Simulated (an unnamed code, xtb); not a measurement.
Two isomers of C6H2N2S

Structure a is `N#Cc1ccc(C#N)s1`, a singlet and structure b is `N#Cc1csc(C#N)c1`, a singlet. Both are isolated molecules in the gas phase, relaxed with B3LYP-D3(BJ)/def2-SVP.

a (Å):

```xyz
11

C    -2.4937    2.3191    0.2999
C    -1.1323    1.9207    0.3190
C    -0.0619    2.6008    0.8778
C     1.1625    1.9137    0.7149
C     1.0142    0.7161    0.0334
C     2.0277   -0.2182   -0.3015
N    -3.6098    2.6416    0.2821
N     2.8547   -0.9861   -0.5779
S    -0.6407    0.4223   -0.4157
H    -0.1722    3.5596    1.3835
H     2.1262    2.2697    1.0777
```

b (Å):

```yaml
atoms:
  - { symbol: C, position_ang: [-1.8836, 2.7728, -0.2170] }
  - { symbol: C, position_ang: [-0.6055, 2.2709, 0.1790] }
  - { symbol: C, position_ang: [0.4173, 3.0748, 0.6555] }
  - { symbol: C, position_ang: [1.0529, 0.6803, 0.5685] }
  - { symbol: C, position_ang: [1.7509, -0.5514, 0.6580] }
  - { symbol: C, position_ang: [-0.2373, 0.8904, 0.1295] }
  - { symbol: N, position_ang: [-2.9227, 3.1769, -0.5395] }
  - { symbol: N, position_ang: [2.3306, -1.5553, 0.7348] }
  - { symbol: S, position_ang: [1.8217, 2.1769, 1.0449] }
  - { symbol: H, position_ang: [0.3935, 4.1549, 0.7899] }
  - { symbol: H, position_ang: [-0.8950, 0.0931, -0.2141] }
```

Problem. Which of the two would you expect CCSD(T)/def2-SVP + ΔMP2/def2-TZVPP electronic energies to favour?

Solution. Not settled: CCSD(T)/def2-SVP + ΔMP2/def2-TZVPP gives E(b) − E(a) = −1.15 kcal/mol, but this leans on the basis-set step: CCSD(T) alone gives −0.92 kcal/mol.

How the difference moves with the method:

```
                             level               geometry  E(b) − E(a) (kcal/mol)  departure from the last row (kcal/mol)  job, with rough time for the two
                          GFN2-xTB               GFN2-xTB                     +0.25                                   +1.40                      optimisation
                         HF/STO-3G               GFN2-xTB                     −0.91                                   +0.25              single point, 0.44 s
                r2SCAN-D4/def2-SVP               GFN2-xTB                     +0.10                                   +1.25               single point, 3.9 s
             B3LYP-D3(BJ)/def2-SVP  B3LYP-D3(BJ)/def2-SVP                     −0.18                                   +0.98                optimisation, 25 s
                       HF/def2-SVP  B3LYP-D3(BJ)/def2-SVP                     −2.13                                   −0.97           part of the CCSD(T) run
                      MP2/def2-SVP  B3LYP-D3(BJ)/def2-SVP                     −0.05                                   +1.10           part of the CCSD(T) run
                  CCSD(T)/def2-SVP  B3LYP-D3(BJ)/def2-SVP                     −0.92                                   +0.23                      single point
CCSD(T)/def2-SVP + ΔMP2/def2-TZVPP  B3LYP-D3(BJ)/def2-SVP                     −1.15                                                        single point, 71 s
```

As drawn, both hold the same kinds of bond in the same numbers.

GFN2-xTB, r2SCAN-D4/def2-SVP, B3LYP-D3(BJ)/def2-SVP, MP2/def2-SVP find them nearly level. The largest departure from CCSD(T)/def2-SVP + ΔMP2/def2-TZVPP is that of GFN2-xTB, 1.40 kcal/mol. The last row adds to CCSD(T) the change of the MP2 difference between the two basis sets, here −0.23 kcal/mol.

With thermal terms from frequencies at re-optimised GFN2-xTB minima (ideal gas, soft modes damped towards free rotors, one conformer each, 298.15 K, 1 atm): the zero-point term adds −0.03 kcal/mol; ΔH is −1.20 and ΔG −1.61 kcal/mol.

The correlated steps freeze 13 core orbitals. Codes used: unnamed code, xtb 6.7.1; the last row on 4 threads of Arm Neoverse V1 on a shared host.

Wall times with 11 atoms in the input: unnamed code (10 runs), 0.22 to 26 s each. They ran on 4 threads of Arm Neoverse V1. The times give a sense of scale. The machines were shared, so the times are rough. The unnamed code was a development build.
